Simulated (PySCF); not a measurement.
Trends in electronic spectra. Method used: TDDFT B3LYP/def2-SVPD, vertical, gas phase, core orbitals frozen in the response in PySCF 2.14.0, density-fitted response routines. Geometries: GFN2-xTB; one conformer of each isolated species. Triplets are in the Tamm–Dancoff approximation. Ions are computed without counter-ions or solvent.

Problem. Rank by computed HOMO–LUMO gap, lowest first.
A. `CC[C@@H]1SC1`
B. `CCCN[SiH2][PH3+]`
C. `C=CSCC`
D. `C#C[C@@H]1C(=O)[SiH2][C@@H]1C=O`
E. `C/C=C(\[SiH3])C(=O)Cl`

Solution. D (4.72 eV), B (5.41 eV), E (5.62 eV), C (5.91 eV), A (6.15 eV).

```tsv
SMILES	gap (eV)	α (au)	HOMO (eV)	first f ≥ 0.01 (nm)	LUMO (eV)	S1 mainly
C#C[C@@H]1C(=O)[SiH2][C@@H]1C=O	4.72	99.5	-7.04	258	-2.32	H→L (88%)
CCCN[SiH2][PH3+]	5.41	90.4	-11.11	–	-5.70	H→L (99%)
C/C=C(\[SiH3])C(=O)Cl	5.62	95.1	-7.95	241	-2.33	H-1→L (54%)
C=CSCC	5.91	71.9	-6.01	226	-0.10	H→L+1 (89%)
CC[C@H]1CS1	6.15	68.5	-6.24	205	-0.09	H→L (98%)
```

H and L stand for HOMO and LUMO; a dash means that no computed state gives the value.

- `C#C[C@@H]1C(=O)[SiH2][C@@H]1C=O`: Löwdin shares by element: HOMO oxygen 33% or more, carbon 24% or more, silicon 10% (atoms not listed hold the other 33%); LUMO carbon 41% or more, oxygen 28% or more, silicon 10% (atoms not listed hold the other 21%).
- `CCCN[SiH2][PH3+]`: Löwdin shares by element: HOMO nitrogen 52%, carbon 20% or more, silicon 10% (atoms not listed hold the other 18%); LUMO silicon 33%, phosphorus 27%, hydrogen 16% or more (atoms not listed hold the other 25%).
- `C/C=C(\[SiH3])C(=O)Cl`: Löwdin shares by element: HOMO carbon 37% or more, chlorine 23%, oxygen 22% (atoms not listed hold the other 18%); LUMO carbon 61% or more, oxygen 19% (atoms not listed hold the other 19%).
- `C=CSCC`: Löwdin shares by element: HOMO sulfur 48%, carbon 43% or more; LUMO carbon 62% or more, sulfur 12%, hydrogen 6% or more (atoms not listed hold the other 19%).
- `CC[C@H]1CS1`: Löwdin shares by element: HOMO sulfur 75%, carbon 17% or more; LUMO sulfur 54%, carbon 30% or more (atoms not listed hold the other 16%).

Timing: 5 timed runs behind this (TDDFT B3LYP/def2-SVPD; inputs of 13 to 19 atoms) took 15 s to 2.1 min of wall time each (median 52 s), on one thread of Arm Neoverse N1 (where recorded). Some hosts were shared with other jobs, which can slow a run.
